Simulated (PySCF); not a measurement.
C4H4F2. Atoms are numbered in the order given.

```xyz
10

F      0.5083    -2.4568     0.0000
C     -0.6120    -1.7384     0.0000
C     -0.6022    -0.4017     0.0000
C      0.6022     0.4017     0.0000
C      0.6120     1.7384     0.0000
F     -0.5083     2.4568     0.0000
H     -1.5134    -2.3564     0.0000
H     -1.5704     0.1032     0.0000
H      1.5704    -0.1032     0.0000
H      1.5134     2.3564     0.0000
```

Coordinates come from a PBE0-D3(BJ)/def2-SVP optimisation. Other conformers were not sampled.

Calculation: r2SCAN/def2-TZVP (PySCF).

ESP charges are fitted to the potential on shells at 1.4 to 2.0 van der Waals radii. Atomic charges (e):

```tsv
atom	Löwdin	ESP fit	IAO	meta-Löwdin	Mulliken
F1	0.18	-0.10	-0.26	-0.25	-0.20
C2	-0.28	-0.02	0.14	0.16	0.09
C3	-0.19	-0.19	-0.21	-0.18	-0.15
C4	-0.19	-0.19	-0.21	-0.18	-0.15
C5	-0.28	-0.02	0.14	0.16	0.09
F6	0.18	-0.10	-0.26	-0.25	-0.20
H7	0.13	0.14	0.16	0.13	0.12
H8	0.16	0.17	0.17	0.14	0.14
H9	0.16	0.17	0.17	0.14	0.14
H10	0.13	0.14	0.16	0.13	0.12
```

### Question
Give the Mayer and Wiberg (Löwdin basis) orders of the bonds. (An estimate is asked for; the answer gives what the named calculation found.)

### Answer

```json
[
 {"bond": "F1–C2", "Mayer": "1.03", "Wiberg": "1.77"},
 {"bond": "C2–C3", "Mayer": "1.78", "Wiberg": "2.00"},
 {"bond": "C3–C4", "Mayer": "1.06", "Wiberg": "1.32"},
 {"bond": "C4–C5", "Mayer": "1.78", "Wiberg": "2.00"},
 {"bond": "C5–F6", "Mayer": "1.03", "Wiberg": "1.77"},
 {"bond": "C2–H7", "Mayer": "0.99", "Wiberg": "0.87"},
 {"bond": "C3–H8", "Mayer": "0.94", "Wiberg": "0.80"},
 {"bond": "C4–H9", "Mayer": "0.94", "Wiberg": "0.80"},
 {"bond": "C5–H10", "Mayer": "0.99", "Wiberg": "0.87"}
]
```
